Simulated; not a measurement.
Calculated with an electronic-structure code (gas phase, PBE0-D4/def2-TZVP geometries, no zero-point term in ΔE). CBS: MP2 limit from def2 TZ/QZ plus the TZ coupled-cluster correction, frozen cores. DFT in def2-TZVPP. B3LYP here is the variant with VWN-RPA as its local correlation; programs differ in this. For Ge outer-core shells are correlated without core-valence functions, which leaves a few kJ/mol of doubt a bond. Scalar relativity is left out up to krypton. Each species was taken in one conformer, which may not be the lowest.

`N[SiH]([SiH3])Cl` + `B[CH2][GeH2][SiH3]` → `B[SiH]([SiH3])Cl` + `N[CH2][GeH2][SiH3]`  (redistribution)

`N[SiH]([SiH3])Cl`:

Z-matrix (Å, degrees):
```
Si
Si 1 2.336
Cl 1 2.083 2 106.1
N 1 1.706 2 109.4 3 124.1
H 1 1.482 2 114.7 3 -115.5
H 2 1.488 1 110.7 3 169.6
H 2 1.486 1 110.2 3 48.5
H 2 1.489 1 108.8 3 -71.0
H 4 1.008 1 120.5 2 -47.4
H 4 1.008 1 120.3 2 166.6
```

`B[CH2][GeH2][SiH3]`:

Z-matrix (Å, degrees):
```
Ge
C 1 2.022
B 1 2.585 2 35.9
Si 1 2.391 2 115.2 3 -25.3
H 1 1.537 2 107.8 3 98.1
H 1 1.539 2 106.1 3 -144.8
H 2 1.089 1 105.4 3 120.7
H 2 1.089 1 104.3 3 -121.0
H 3 1.200 1 108.3 2 -114.7
H 3 1.200 1 104.3 2 118.0
H 4 1.488 1 107.7 2 180.0
H 4 1.484 1 111.7 2 60.4
H 4 1.485 1 110.0 2 -61.6
```

`B[SiH]([SiH3])Cl`:

```xyz
10

B     1.558    1.172    0.138
Si   -0.032    0.445   -0.812
Si   -0.959   -1.236    0.547
Cl   -1.515    1.848   -1.169
H     1.554    2.226    0.698
H     2.535    0.485    0.216
H     0.326   -0.158   -2.125
H    -1.312   -0.675    1.878
H    -2.185   -1.771   -0.100
H     0.028   -2.335    0.729
```

`N[CH2][GeH2][SiH3]`:

Cartesian coordinates in Å:
```
N 1.657 0.807 0.117
C 0.401 1.364 -0.364
Ge -0.827 -0.111 -0.819
Si -0.872 -1.630 1.012
H 2.283 1.536 0.438
H 2.139 0.306 -0.618
H -0.073 1.919 0.450
H 0.488 2.052 -1.216
H -0.305 -0.822 -2.088
H -2.226 0.450 -1.147
H -1.028 -0.875 2.284
H 0.381 -2.425 1.068
H -2.018 -2.572 0.883
```

```tsv
level	ΔE (kJ/mol)
PBE0-D4	184.7
B3LYP-D4	186.0
ωB97M-V	195.0
B2PLYP	190.0
HF/def2-QZVPP	180.5
MP2/def2-QZVPP	204.9
SCS-MP2/def2-QZVPP	196.1
HF/CBS(def2)	180.7
```

(1) What does CCSD(T)/CBS give? (Best estimate.)

Largest T1 diagnostic among the species: 0.012.

Results:

(1) The calculation gave: +192.2 kJ/mol. The listed levels differ from it by -7.5, -6.2, 2.8, -2.2, -11.7, 12.7, 3.9, -11.5 kJ/mol.

In def2-TZVPP, CCSD(T) changes the Hartree–Fock value by +9.4 kJ/mol (the triples alone add +2.4 kJ/mol) and MP2 changes it by +23.2 kJ/mol. The D4 term adds +3.5 kJ/mol with B3LYP and +1.6 kJ/mol with PBE0; it sums over pairs of atoms, weighted by their polarisabilities, and B3LYP, whose exchange is more repulsive, gets the larger term. From PBE to PBE0 (25 % exact exchange), in def2-TZVPP and without D4, ΔE moves by +4.4 kJ/mol.

CCSD(T)/CBS has its own doubt, a few kJ/mol and more with outer-core shells, so smaller differences from it don't rank the levels.

Wall times of runs on species here (10 to 13 atoms): PBE0-D4/def2-TZVPP single point (4 runs), 3.4 to 5.5 s each on 2 to 4 threads; B3LYP-D4/def2-TZVPP single point (4 runs), 5.5 to 8.5 s each on 2 to 4 threads; wB97M-V/def2-TZVPP single point (4 runs), 13 to 20 s each on 2 to 4 threads; MP2/def2-QZVPP single point (4 runs), 28 to 39 s each on 2 to 4 threads; PBE0-D4/def2-TZVP vibrational analysis (2 runs), 3.1 to 3.4 min each on 2 threads; CCSD(T)/def2-TZVPP single point (4 runs), 2.7 to 7.1 min each on 2 to 4 threads. They ran on Arm Neoverse V1 or Arm Neoverse V2 (where recorded). Some hosts were shared, and the program was a development build.
